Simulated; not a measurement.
# Ligand exchange: GaH3 + C3H6I2 → GaH2I + C3H7I

Species: GaH3 `[GaH3]`, singlet; C3H6I2 `CC(I)CI`, singlet; GaH2I `[GaH2][I]`, singlet; C3H7I (2-iodopropane) `CC(C)I`, singlet. The partners trade H for I: Ga–H and C–I bonds give way to Ga–I and C–H.

Shapes, held fixed at every level: PBE0-D4/def2-TZVP. Flexible molecules stand in one conformer, not always the lowest. Programs: an electronic-structure code. The zero-point and thermal change to 298 K, harmonic and unscaled (PBE0-D4/def2-TZVP), is +11.0 kJ/mol.

```
               level                   kind  ΔH(298 K) (kJ/mol)  less CCSD(T)/def2-TZVPP
    SPW92/def2-TZVPP                    LDA              -167.9                     +2.4
r2SCAN-D4/def2-TZVPP               meta-GGA              -177.3                     -7.0
 BHLYP-D4/def2-TZVPP          global hybrid              -182.6                    -12.3
  PBE0-D4/def2-TZVPP          global hybrid              -176.4                     -6.1
      MP2/def2-TZVPP    perturbation theory              -170.1                     +0.2
    CCSD(T)/def2-SVP  coupled cluster or CI              -183.7                    -13.4
       CCSD/def2-SVP  coupled cluster or CI              -187.5                    -17.2
  CCSD(T)/def2-TZVPP  coupled cluster or CI              -170.3                      0.0
```

The highest level, CCSD(T)/def2-TZVPP, gives ΔH(298 K) = -170.3 kJ/mol; the levels span -187.5 to -167.9. The column of differences is taken from that level and isn't an error. No measured value is set beside it here. For atoms past krypton def2 sets carry core potentials with scalar relativity. Relativity is left out for Ga unless named. Correlated rows may include outer-core shells of Ga, I, which these sets cover unevenly.

Timing: 28 timed runs behind this (inputs of 4 to 11 atoms) took 0.4 s to 2.6 min of wall time each (median 3 s), on 2 to 4 threads of AMD EPYC 7R13 or Arm Neoverse V2 (where recorded), plus one NVIDIA H100 GPU for 7 of the runs. Some hosts and some GPUs were shared with other jobs. The program was a development build.
